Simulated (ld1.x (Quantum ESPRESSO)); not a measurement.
**LDA (PZ) PAW dataset for bismuth (Bi), scalar-relativistic all-electron reference.**

The input file (ld1.x (Quantum ESPRESSO) 7.5):

```
&input
   title='Bi', zed=83., rel=1, dft='PZ', iswitch=3,
   config='[Xe] 4f14 5d10 6s2 6p3',
   nld=4, rlderiv=2.90, eminld=-13.0, emaxld=5.0, deld=0.04
 /
 &inputp
   pseudotype=3, lpaw=.true., tm=.true., lloc=-2, rcloc=1.00,
   nlcc=.true., rcore=0.35,
   which_augfun='BESSEL', rmatch_augfun=0.40,
   file_pseudopw='Bi.UPF', file_wfcaegen='ae.wfc', file_wfcncgen='nc.wfc', file_beta='beta', file_chi='chi', file_wfcusgen='us.wfc'
 /
8
6S  1  0   2.00   0.00  1.45  1.90  0.0
6S  1  0   0.00   1.05  1.45  1.90  0.0
6P  2  1   3.00   0.00  2.50  2.65  0.0
6P  2  1   0.00   0.25  2.50  2.65  0.0
5D  3  2  10.00   0.00  1.70  2.15  0.0
5D  3  2   0.00  -1.45  1.70  2.15  0.0
4F  4  3  14.00   0.00  0.50  0.70  0.0
4F  4  3   0.00  -8.95  0.50  0.70  0.0
 &test
   configts(1)='4f14 5d10 6s2 6p3'
 /
```

Command:

```bash
ld1.x < Bi.in > Bi.out
```

Output (shortened: banner, matrices, multipoles, cross overlaps and the repeated all-electron block are left out):

```
[... start of the log left out ...]
     s(5D/5D) =  1.000000  <r> =   1.2360  <r2> =    1.7707  r(max) =   1.0316
     s(6S/6S) =  1.000000  <r> =   2.1663  <r2> =    5.3160  r(max) =   1.8564
     s(6P/6P) =  1.000000  <r> =   3.0419  <r2> =   10.7260  r(max) =   2.4441

     ------------------------ End of All-electron run ------------------------

     --------------------- Generating PAW atomic setup --------------------

      Generating local potential from pseudized AE potential:
      Matching radius rcloc =   1.0000
      Enforcing V''(0)=0 (lloc=-2)

      Local pseudo, rcloc= 1.006 Estimated cut-off energy=    31.12 Ry

      Computing core charge for nlcc:

       r > 0.35 : true rho core
       r < 0.35 : rho core = a sin(br)/r    a= 203.82  b=   5.82

      Integrated core pseudo-charge :  30.64
      Wfc-us  6S rcutus= 1.880  Estimated cut-off energy=    12.62 Ry
      Wfc-us  6S rcutus= 1.880  Estimated cut-off energy=    15.96 Ry
      Wfc-us  6P rcutus= 2.668  Estimated cut-off energy=    10.70 Ry
      Wfc-us  6P rcutus= 2.668  Estimated cut-off energy=    11.96 Ry
      Wfc-us  5D rcutus= 2.130  Estimated cut-off energy=    26.94 Ry
      Wfc-us  5D rcutus= 2.130  Estimated cut-off energy=    39.61 Ry
      Wfc-us  4F rcutus= 0.692  Estimated cut-off energy=   336.95 Ry
      Wfc-us  4F rcutus= 0.692  Estimated cut-off energy=   365.54 Ry
      l=   3 integral=    0.000026617 r(ikk)     1.071071332

 %%%%%%%%%%%%%%%%%%%%%%%%%%%%%%%%%%%%%%%%%%%%%%%%%%%%%%%%%%%%%%%%%%%%%%%%%%%%%%
     Error in routine compute_chi (1):
     chi too large beyond r_c
 %%%%%%%%%%%%%%%%%%%%%%%%%%%%%%%%%%%%%%%%%%%%%%%%%%%%%%%%%%%%%%%%%%%%%%%%%%%%%%

     stopping ...
```

The run stopped because the function χ = (ε − T − V_loc)φ does not vanish beyond the cutoff radius.

The run took about 0.11 s on one core of a shared server CPU.
